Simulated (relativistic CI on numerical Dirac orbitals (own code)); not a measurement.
Radial Dirac CI calculation of Es III.

Command:

```sh
python run_levels.py task.json out
```

Input:

```
atom Es  Z=99  charge=2  electrons=97
nucleus A=252  rms_radius_fm=5.8505
hamiltonian dirac-coulomb  breit=on  qed=on  c_scale=1
orbitals kli  potential=per-configuration
slater_scale 1
correlation none
mixing on
grid step=0.0125 r_max=107.9
scf mixing=0.4 start=previous max_iterations=150 tolerance=2e-08 node_fill=0.05
configurations
  [Rn] 5f11
  [Rn] 5f10 7s
end
```

Output:

```
SCF 1: [Rn] 5f11
 iter      energy (Ha)   residual   last orbital (Ha)
    1    -33937.430970   1.52e+00     -1.05244
    2    -33949.091895   8.60e-01     -2.05221
    3    -33951.589786   3.53e-01     -1.78900
    4    -33952.021592   1.58e-01     -1.64023
    5    -33952.085709   3.73e-02     -1.57984
    6    -33952.086799   2.55e-03     -1.56103
    7    -33952.087509   4.87e-04     -1.56110
    8    -33952.087488   6.92e-05     -1.56089
    9    -33952.087513   7.46e-05     -1.56081
   10    -33952.087505   9.05e-06     -1.56074
   11    -33952.087506   3.54e-06     -1.56074
   12    -33952.087507   7.00e-08     -1.56074
   13    -33952.087507   2.93e-09     -1.56074
SCF 2: [Rn] 5f10 7s
 iter      energy (Ha)   residual   last orbital (Ha)
    1    -33951.855141   1.34e-01     -0.78024
    2    -33951.982084   3.30e-02     -0.76629
    3    -33951.980180   1.58e-02     -0.75100
    4    -33951.980317   2.00e-03     -0.72182
    5    -33951.980776   5.63e-04     -0.72165
    6    -33951.980604   3.38e-04     -0.72146
    7    -33951.980657   1.21e-05     -0.72151
    8    -33951.980662   7.24e-06     -0.72151
    9    -33951.980661   1.65e-06     -0.72151
   10    -33951.980660   1.78e-08     -0.72151
orbital energies (Ha): 5p3/2 -9.9269  5d3/2 -5.8534  5d5/2 -5.3706  6s -2.8964  6p1/2 -2.0712  6p3/2 -1.5607  5f5/2 -0.9746  5f7/2 -0.9100
configuration averages (Ha): Dirac-Coulomb, Breit, QED
  5f11                        -33952.087507   49.320110   35.247391
  5f10 7s                     -33951.980660   49.324543   35.249403
levels: no., configuration, term, J, E (cm-1), weight
   1 5f11                   4I*  15/2             0.0  0.92
   2 5f10 7s                6I   17/2          7080.2  0.80
   3 5f10 7s                4I   15/2          9362.7  0.59
   4 5f11                   2G*  9/2          10427.7  0.38
   5 5f11                   4I*  13/2         10661.4  0.98
   6 5f11                   2H*  11/2         11576.3  0.50
   7 5f11                   4S*  3/2          16103.2  0.33
   8 5f10 7s                6I   15/2         18052.7  0.70
   9 5f11                   4I*  9/2          18705.0  0.42
  10 5f10 7s                6I   13/2         19078.7  0.55
  11 5f10 7s                4G   11/2         21032.9  0.36
  12 5f11                   4I*  11/2         21305.4  0.49
  13 5f10 7s                2G   9/2          22360.5  0.23
  14 5f11                   4F*  7/2          22732.7  0.84
lowest total energy -33867.687208 Ha
end: converged
```

Against the reference input this run has: start potential previous. The reference run ends at -33867.687208 Ha with Breit and QED terms. The change (start potential previous) leaves the energy and the levels as they were.

With so few configurations and no correlation, terms lie too far apart (by 10 to 50 % or more near neutrality), their order can be wrong, and levels of other configurations are missing. Terms and fine structure of an open d or f shell near neutrality can be off by tens of per cent either way. Levels that differ in their count of f electrons can be misplaced by tens of thousands of cm⁻¹.

Run time about 0.49 s of CPU on one thread of Neoverse-N1 (shared host).
